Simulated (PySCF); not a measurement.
H$_{3}$Cl$_{2}$OSiTi (SMILES [SiH3][O][Ti]([Cl])[Cl]), doublet, at a GFN2-xTB geometry (such geometries of metal compounds can be far from the true shape) (the multiplicity is a formal guess); PBE/3-21G (PySCF).

A correct input:

The PySCF input:
```python
from pyscf import gto, scf, dft

mol = gto.M(
    atom='''
Ti
Cl 1 2.115543
Cl 1 2.115959 2 114.616012
O  1 1.704829 2 122.558301 3 179.707781
Si 4 1.624129 2 143.856241 1 177.986582
H  5 1.468656 4 107.239135 2 176.196221
H  5 1.470566 6 111.961670 4 116.665430
H  5 1.471365 6 111.996676 7 126.930265
''',
    basis='3-21g',
    spin=1,
    verbose=5,
)

mf = dft.UKS(mol)
mf.xc = 'pbe'
mf.kernel()
mf.analyze()
```

It converges to -2125.21259 Eh.

Edit:
```diff
 mf.xc = 'pbe'
+mf.grids.level = 0
 mf.kernel()
```

Q: Predict the outcome of the edited job.

A: grids.level = 0 is too coarse. The run ends without an error, but with the wrong result: -2125.09601 Eh against -2125.21259 Eh for the correct input (73.2 kcal/mol). Signs: electrons on the grid 80.995 in place of 81.000.

Edit:
```diff
 ''',
-    basis='3-21g',
+    basis='6-311g**',
     spin=1,
```

Q: What does the program do after this edit?

A: 6-311G** has no functions for one of the elements. The program stops before any SCF cycle: `pyscf.lib.exceptions.BasisNotFoundError: Basis set not found for Ti in 6-311g**`.

Edit:
```diff
 ''',
-    basis='3-21g',
+    basis='3-221g',
     spin=1,
```

Q: What does the program do after this edit?

A: The basis name is misspelt as 3-221g. The program stops before any SCF cycle: `pyscf.lib.exceptions.BasisNotFoundError: 3-221g`.

Edit:
```diff
 mf.xc = 'pbe'
+mf.disp = 'd3-bj'
 mf.kernel()
```

Q: What does the program do after this edit?

A: The dispersion key is misspelt. The program stops before any SCF cycle: `ValueError: Unknown dispersion version d3-bj.`.
